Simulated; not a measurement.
```yaml
crystal:
  periodic: [false, false, false]
  atoms:
    - {symbol: Os, position_ang: [0.287873, 0.035113, -0.259259]}
    - {symbol: C, position_ang: [0.962243, -1.143250, 1.560181]}
    - {symbol: C, position_ang: [-0.457016, -0.834062, 1.629806]}
    - {symbol: C, position_ang: [-0.598428, 0.596787, 1.683842]}
    - {symbol: C, position_ang: [0.733452, 1.179817, 1.649832]}
    - {symbol: C, position_ang: [1.670650, 0.100797, 1.561888]}
    - {symbol: H, position_ang: [1.407907, -2.143212, 1.518261]}
    - {symbol: H, position_ang: [-1.271785, -1.565523, 1.688754]}
    - {symbol: H, position_ang: [-1.542569, 1.145636, 1.785885]}
    - {symbol: H, position_ang: [0.979022, 2.247318, 1.682916]}
    - {symbol: H, position_ang: [2.754309, 0.212730, 1.432601]}
    - {symbol: Cl, position_ang: [2.237530, 0.328106, -1.671096]}
    - {symbol: P, position_ang: [-0.735275, 1.570140, -1.463108]}
    - {symbol: F, position_ang: [-0.171069, 3.072945, -1.443078]}
    - {symbol: F, position_ang: [-2.256546, 1.932159, -1.078726]}
    - {symbol: F, position_ang: [-0.935032, 1.412683, -3.044978]}
    - {symbol: P, position_ang: [-0.520555, -1.577342, -1.516166]}
    - {symbol: F, position_ang: [0.131140, -2.073098, -2.892295]}
    - {symbol: F, position_ang: [-2.041402, -1.486749, -2.037953]}
    - {symbol: F, position_ang: [-0.634459, -3.011013, -0.787300]}
basis:
  gaussian: {orbitals: def2-TZVP}
total_charge: 1
magnetization: {spin_polarized: true, initial_magnetization: 1}
hamiltonian: {xc: pbe0, dispersion: d4}
scf: {omitted_lower_state_checks: [starts]}
output: {orbitals: {seedname: orbitals}}
```

```sh
$ dft run in.yaml --threads 6 --pin off --events-out ev --progress --plain --max-ram 7833MiB
```

(1) Does this run fit into the memory that it is given?

## Answers

(1) No. It has 522 basis functions, and the program plans for 10 GiB where 8 GiB are given.

Timing: the PBE0-D4/def2-TZVP single point behind this (20 atoms in its input) lasted 17 s of wall time on 6 threads of Intel Xeon at 2.5 GHz. The host was shared with other jobs. The program was a development build.
